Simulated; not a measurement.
Reactions of `C[SiH2]CF`.

Program: an electronic-structure code. Geometries: PBE0-D4/def2-TZVP. ΔE: electronic, gas phase. CBS: MP2 limit from def2 TZ/QZ plus the TZ coupled-cluster correction, frozen cores. This one scheme is used for every species. Functionals use def2-TZVPP. B3LYP here is the variant with VWN-RPA as its local correlation; programs differ in this. Elements past krypton have def2 core potentials. For Br, Ge, Sb outer-core shells are correlated without core-valence functions, which leaves a few kJ/mol of doubt a bond. Scalar relativity is left out up to krypton. One conformer a species, not always the lowest.

```json
{"reaction": "`C[SiH2]CF` + `OCO` → `C[SiH2]OCO` + `CF`", "CCSD(T)/CBS(def2) (kJ/mol)": "-110"}
{"reaction": "`C[SiH2]CF` + `COB(O)OC` → `COB(OC)OC` + `FC[SiH3]`", "CCSD(T)/CBS(def2) (kJ/mol)": "?"}
{"reaction": "`C[SiH2]CF` + `OC(F)F` → `C[SiH2]OC(F)F` + `CF`", "CCSD(T)/CBS(def2) (kJ/mol)": "?"}
{"reaction": "`C[SiH2]CF` + HBr → `C[SiH2]CBr` + H–F", "CCSD(T)/CBS(def2) (kJ/mol)": "-61"}
{"reaction": "`C[SiH2]CF` + `S[SiH2]Cl` → `C[SiH2]S[SiH2]Cl` + `CF`", "CCSD(T)/CBS(def2) (kJ/mol)": "?"}
{"reaction": "`C[SiH2]CF` + `Cl[SiH]1BCO1` → `C[SiH](Cl)CF` + `B1CO[SiH2]1`", "CCSD(T)/CBS(def2) (kJ/mol)": "4"}
{"reaction": "`C[SiH2]CF` + `CC=N` → `C/C=N/CF` + `C[SiH3]`", "CCSD(T)/CBS(def2) (kJ/mol)": "15"}
{"reaction": "`C[SiH2]CF` + `C[O][Sb]([F])[F]` → `C[SiH](F)CF` + `C[O][SbH][F]`", "CCSD(T)/CBS(def2) (kJ/mol)": "-42"}
{"reaction": "`C[SiH2]CF` + `C=C([SiH3])CF` → `C[SiH]([SiH3])CF` + `C=CCF`", "CCSD(T)/CBS(def2) (kJ/mol)": "-1"}
{"reaction": "`C[SiH2]CF` + `[GeH3][c]1ccccc1` → `C[SiH2][GeH3]` + `FCc1ccccc1`", "CCSD(T)/CBS(def2) (kJ/mol)": "-24"}
```

Q: Fill in the missing values. (An estimate is asked.)

A: Computed: `C[SiH2]CF` + `COB(O)OC` → `COB(OC)OC` + `FC[SiH3]`: +99.3 kJ/mol; `C[SiH2]CF` + `OC(F)F` → `C[SiH2]OC(F)F` + `CF`: -106.1 kJ/mol; `C[SiH2]CF` + `S[SiH2]Cl` → `C[SiH2]S[SiH2]Cl` + `CF`: -86.5 kJ/mol.

Largest T1 diagnostic: 0.015, for `C[O][Sb]([F])[F]`.

Wall times of runs on species here (2 to 16 atoms): PBE0-D4/def2-TZVPP single point (29 runs), 0.15 to 12 s each on 2 to 4 threads, plus one NVIDIA H100 GPU for 2 of the runs; PBE0-D4/def2-TZVP vibrational analysis (20 runs), 1.2 s to 10 min each on 2 to 4 threads, plus one NVIDIA H100 GPU for 2 of the runs. They ran on various AMD EPYC, Arm Neoverse and Intel Xeon processors (where recorded). Some hosts and some GPUs were shared, and the program was a development build.
